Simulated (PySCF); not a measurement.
One of the candidates below gave these computed data.

All candidates are C5H10OSi.

| technique | computed result |
| --- | --- |
| Dipole | 0.69 D [wB97X-D/def2-SVPD] |
| Polarisability | 93.6 au [wB97X-D/def2-SVPD] |
| Rotational structure | rotational constants A, B, C: 3.799, 1.493, 1.275 GHz [GFN2-xTB] |
| Triplet | lowest triplet excitation (Tamm–Dancoff): 4.33 eV [TDA wB97X-D/def2-SVPD] |
| UV, first state | lowest singlet excitation: 5.82 eV (213 nm, f = 0.291) [TDDFT wB97X-D/def2-SVPD] |

The electronic properties come from PySCF, for the isolated species, density fitting. Levels stand in brackets. One conformer (not necessarily the lowest) at the GFN2-xTB geometry, without solvent, vibrations or thermal averaging.

Question: Which candidate is it?
A. `CO[SiH]1CC=CC1`
B. `C=C/C=C(/C)O[SiH3]`
C. `C=C(OC)[C@@H]1C[SiH2]1`

Answer: C. It is `C=C(OC)[C@@H]1C[SiH2]1`. Numbering: `[CH2:1]=[C:2]([O:3][CH3:4])[C@@H:5]1[CH2:6][SiH2:7]1`. Its formula, C5H10OSi, gives 2 degrees of unsaturation: 1 ring and 1 π bond in the structure found. The optimised geometry has point group C1 and is an asymmetric top.

The others, at the same levels:
- `CO[SiH]1CC=CC1` fails: its computed lowest singlet excitation is 6.93 eV (179 nm, f = 0.012) (against 5.82 eV), lowest triplet excitation (Tamm–Dancoff) is 4.60 eV (against 4.33 eV) and static isotropic polarisability is 83.7 au (against 93.6 au).
- `C=C/C=C(/C)O[SiH3]` fails: its computed lowest singlet excitation is 5.45 eV (227 nm, f = 0.828) (against 5.82 eV), lowest triplet excitation (Tamm–Dancoff) is 3.17 eV (against 4.33 eV) and static isotropic polarisability is 99.1 au (against 93.6 au).

Each candidate is one conformer, not necessarily the lowest. Dipoles, sizes and rotational constants follow the conformer. The torsions of the flexible species, by atom-mapped SMILES:
- `[CH2:1]=[C:2]([O:3][CH3:4])[C@@H:5]1[CH2:6][SiH2:7]1`: C1–C2–O3–C4 0°, C1–C2–C5–C6 -143°
- `[CH2:1]=[CH:2]/[CH:3]=[C:4](/[CH3:5])[O:6][SiH3:7]`: C1–C2–C3–C4 180°, C3–C4–O6–Si7 180°

The conformers of `CO[SiH]1CC=CC1` aren't listed.

Cost: 3 timed runs behind this (TDDFT wB97X-D/def2-SVPD; inputs of 17 atoms) took 30 s to 1.9 min of wall time each, on one thread of Arm Neoverse N1 or Arm Neoverse V1 (where recorded). Some hosts were shared, so the times are rough.
